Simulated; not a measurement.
Values are calculated unless marked as measured or tabulated.
Ac+, configuration [Rn] 5f1 6d1 (not the ground configuration).

Level of theory: scalar-relativistic Kohn-Sham, r2SCAN, spin-polarised, spherical densities, finite nucleus; open shells are filled with parallel spins first (spin-orbit coupling, left out, can overturn this in heavy ions); meta-GGA in the generalised Kohn-Sham scheme; Fermi nuclear charge, rms radius 5.6697 fm (a radial shooting solver on a logarithmic mesh with Libxc functionals).

Energy parts (eV):
part                       energy
total                  -699174.16
kinetic                 810798.03
electron-nucleus      -1759847.56
Hartree                 261991.67
exchange-correlation    -12116.30

Orbitals (lengths in bohr, moments of r in powers of bohr; <r^-3> diverges for s and p1/2; r(max) is where P^2 peaks):
orbital  occ.  eigenvalue (eV)  <r^-3>    r(max)
1s up       1        -107115.8       -  0.008616
1s down     1        -107115.8       -  0.008616
2s up       1        -19811.62       -   0.05078
2s down     1        -19811.61       -   0.05078
2p up       3        -16642.90   41320   0.04302
2p down     3        -16642.89   41320   0.04302
3s up       1        -4955.805       -    0.1434
3s down     1        -4955.749       -    0.1434
3p up       3        -4064.949    9917    0.1454
3p down     3        -4064.891    9917    0.1454
3d up       5        -3248.617    1131    0.1188
3d down     5        -3248.568    1131    0.1188
4s up       1        -1240.993       -    0.3203
4s down     1        -1240.957       -    0.3203
4p up       3        -948.4842    2555    0.3406
4p down     3        -948.4590    2555    0.3406
4d up       5        -638.4149   263.8    0.3444
4d down     5        -638.3848   263.8    0.3444
4f up       7        -305.3980   57.57    0.3027
4f down     7        -305.3421   57.57    0.3028
5s up       1        -268.5343       -    0.6752
5s down     1        -268.3329       -    0.6750
5p up       3        -180.5273   564.9    0.7488
5p down     3        -180.2407   565.8    0.7485
5d up       5         -83.7443   46.18    0.8567
5d down     5         -83.3454   46.31    0.8563
5f up       1          -2.9717   2.296     1.303
6s up       1         -44.5093       -     1.478
6s down     1         -43.9474       -     1.476
6p up       3         -24.3778   83.18     1.774
6p down     3         -23.5842   85.13     1.766
6d up       1          -6.3520   3.008     2.677

The highest occupied level is 5f up at -2.972 eV. The electron density at the nucleus is 5.307e+06 e/bohr^3 (large components only). The spin density at the nucleus is -11.596 e/bohr^3 (1s 0.082, 2s -0.406, 3s -1.156, 4s 1.788, 5s -6.235, 6s -5.668). The density falls to 0.001 e/bohr^3 at r = 4.54 bohr.

Cost: the run behind this needed 0.45 s on one thread (processor not recorded).
